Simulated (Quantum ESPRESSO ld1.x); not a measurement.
Input file for ld1.x (Quantum ESPRESSO 7.5):

```
 &input
    atom='Cf',
    iswitch=1,
    rel=1,
    dft='REVPBE',
    config='[Kr] 4d10 4f14 5s2',
    verbosity='high',
    prefix='ld1',
    max_out_wfc=37,
    file_charge='ld1.rho',
 /
```

Command: `OMP_NUM_THREADS=1 ld1.x < ld1.in > ld1.out`

Output:

```
     Program LD1 v.7.5 starts

     --------------------------- All-electron run ----------------------------

     scalar relativistic calculation

     atomic number is 98.00
     dft =REVPBE   lsd =0 sic =0 latt =0  beta=0.20 tr2=1.0E-14
     Exchange-correlation= REVPBE
                           (   1   4   4   4   0   0   0)
     mesh =2149 r(mesh) =  99.38811 a.u. xmin = -8.00 dx = 0.00800
     1 Ry =  13.60569312 eV, c = 137.03599908

     n l     nl                  e(Ry)          e(Ha)          e(eV)
     1 0     1S 1( 2.00)  -10071.875912533   -5035.937956267-137034.8528388
     2 0     2S 1( 2.00)   -2000.030653446   -1000.015326723 -27211.8033074
     2 1     2P 1( 6.00)   -1635.074097924    -817.537048962 -22246.3164097
     3 0     3S 1( 2.00)    -577.164701324    -288.582350662  -7852.7258076
     3 1     3P 1( 6.00)    -477.318915504    -238.659457752  -6494.2546861
     4 0     4S 1( 2.00)    -211.468290979    -105.734145490  -2877.1726723
     4 1     4P 1( 6.00)    -178.533190260     -89.266595130  -2429.0677990
     3 2     3D 1(10.00)    -400.118619669    -200.059309834  -5443.8911520
     4 2     4D 1(10.00)    -148.819600077     -74.409800039  -2024.7938093
     4 3     4F 1(14.00)    -118.760877880     -59.380438940  -1615.8240595
     5 0     5S 1( 2.00)    -103.664462020     -51.832231010  -1410.4268580

     final scf error:  8.4E-15 reached in  26 iterations

     Etot =  -64639.068503 Ry,  -32319.534251 Ha, -879459.329806 eV

     Ekin =   78765.086380 Ry,   39382.543190 Ha, 1071653.594097 eV
     Encl = -160545.083843 Ry,  -80272.541922 Ha,-2184327.143178 eV
     Eh   =   18109.730390 Ry,    9054.865195 Ha,  246395.434228 eV
     Exc  =    -968.801430 Ry,    -484.400715 Ha,  -13181.214953 eV

     normalization and overlap integrals

     s(1S/1S) =  1.000000  <r> =   0.0124  <r2> =    0.0002  r(max) =   0.0072
     s(1S/2S) = -0.063849
     s(1S/3S) = -0.027782
     s(1S/4S) = -0.014361
     s(1S/5S) = -0.008194
     s(2S/2S) =  1.000000  <r> =   0.0519  <r2> =    0.0032  r(max) =   0.0438
     s(2S/3S) = -0.018560
     s(2S/4S) = -0.009108
     s(2S/5S) = -0.005126
     s(2P/2P) =  1.000000  <r> =   0.0493  <r2> =    0.0030  r(max) =   0.0382
     s(2P/3P) = -0.013659
     s(2P/4P) = -0.006439
     s(3S/3S) =  1.000000  <r> =   0.1339  <r2> =    0.0206  r(max) =   0.1238
     s(3S/4S) = -0.006828
     s(3S/5S) = -0.003673
     s(3P/3P) =  1.000000  <r> =   0.1397  <r2> =    0.0227  r(max) =   0.1289
     s(3P/4P) = -0.005543
     s(4S/4S) =  1.000000  <r> =   0.2858  <r2> =    0.0921  r(max) =   0.2734
     s(4S/5S) = -0.002749
     s(4P/4P) =  1.000000  <r> =   0.3095  <r2> =    0.1085  r(max) =   0.2961
     s(3D/3D) =  1.000000  <r> =   0.1274  <r2> =    0.0190  r(max) =   0.1055
     s(3D/4D) = -0.004097
     s(4D/4D) =  1.000000  <r> =   0.3172  <r2> =    0.1153  r(max) =   0.2961
     s(4F/4F) =  1.000000  <r> =   0.3031  <r2> =    0.1058  r(max) =   0.2523
     s(5S/5S) =  1.000000  <r> =   0.5408  <r2> =    0.3258  r(max) =   0.5353

     ------------------------ End of All-electron run ------------------------
```

Run on one thread of a shared host, so times are rough (Intel(R) Xeon(R) Processor @ 2.60GHz): 0.7 s of CPU time, 0.73 s wall, 26 iterations on 2149 mesh points.
